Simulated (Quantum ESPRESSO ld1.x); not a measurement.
Species: Np5+. Configuration: [Rn] 5f2. Calculated with ld1.x of Quantum ESPRESSO 7.5: Dirac Kohn-Sham, revPBE, spin-unpolarised, spherical densities, point nucleus; open shells fill j = l - 1/2 first.

Radial electron density D(r) = 4 pi r^2 rho(r):

| r (bohr) | D(r) (e/bohr) |
|---|---|
| 0.002004 | 56.83 |
| 0.002314 | 66.23 |
| 0.002694 | 77.09 |
| 0.003112 | 88.07 |
| 0.003594 | 99.44 |
| 0.00415 | 110.8 |
| 0.004831 | 122.1 |
| 0.00558 | 131.5 |
| 0.006444 | 138.8 |
| 0.007442 | 143.6 |
| 0.008664 | 145.3 |
| 0.01001 | 143.6 |
| 0.01156 | 139.4 |
| 0.01335 | 133.9 |
| 0.01541 | 129.0 |
| 0.01794 | 127.0 |
| 0.02072 | 130.0 |
| 0.02393 | 138.7 |
| 0.02764 | 151.9 |
| 0.03217 | 167.2 |
| 0.03716 | 177.8 |
| 0.04291 | 180.3 |
| 0.04956 | 173.3 |
| 0.05769 | 159.4 |
| 0.06663 | 148.2 |
| 0.07695 | 146.6 |
| 0.08887 | 156.4 |
| 0.1035 | 171.0 |
| 0.1195 | 175.3 |
| 0.138 | 162.0 |
| 0.1594 | 136.2 |
| 0.1855 | 113.2 |
| 0.2143 | 109.3 |
| 0.2474 | 119.6 |
| 0.2858 | 127.3 |
| 0.33 | 117.7 |
| 0.3842 | 90.82 |
| 0.4437 | 64.19 |
| 0.5124 | 48.02 |
| 0.5918 | 42.08 |
| 0.6889 | 38.62 |
| 0.7956 | 32.64 |
| 0.9189 | 24.81 |
| 1.061 | 18.16 |
| 1.235 | 13.71 |
| 1.427 | 10.84 |
| 1.648 | 8.055 |
| 1.903 | 5.159 |
| 2.215 | 2.596 |
| 2.558 | 1.074 |
| 2.955 | 0.3489 |
| 3.412 | 0.08591 |
| 3.973 | 0.01367 |
| 4.588 | 0.001620 |
| 5.298 | 0.0001250 |

D(r) has 4 maxima, at r = 0.00859, 0.0416, 0.116, 0.286 bohr, and minima at 0.0178, 0.0728, 0.206 bohr, inside which lie 2.08, 10.85, 30.24 electrons.

The run behind this needed 0.93 s of wall time on one thread (processor not recorded).
